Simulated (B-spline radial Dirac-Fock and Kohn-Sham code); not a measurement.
Auger decay of the N1 hole in Fr⁶⁺

System: Fr⁶⁺ in the configuration [Xe] 4f14 5d10 6s2 6p1.

These are calculated numbers from an atomic code on a B-spline grid; the model is independent-particle radiative and Coulomb Auger rates from relativistic LDA hole-state orbitals, with Dirac-Fock energies. Kinetic energies are configuration averages from the vacuum level; the two-hole energies are estimated from single-hole states.

```csv
transition,kinetic energy (eV),width (meV),share (%)
N1-N3O2,30.72,1020,11.2
N1-N3O3,68.61,1010,11.0
N1-N3O4,155.1,883,9.7
N1-N3O5,160.7,1110,12.1
N1-N4O1,211.4,315,3.4
N1-N5O1,242.7,443,4.8
N1-N6N7,528.5,312,3.4
N1-N7N7,536.8,268,2.9
N1-N6O1,556.2,367,4.0
N1-N7O1,563.6,476,5.2
```

Coster-Kronig rates are the weakest part of this model and often come out 1.5 to 2.5 times too large. The listed channels hold 68 % of the non-radiative rate. Summed by principal shells, of 9.15 eV in all: NNO 75.9 %, NNN 12.4 %, NNP 8.1 %, NOO 3.1 %, NOP 0.5 %.
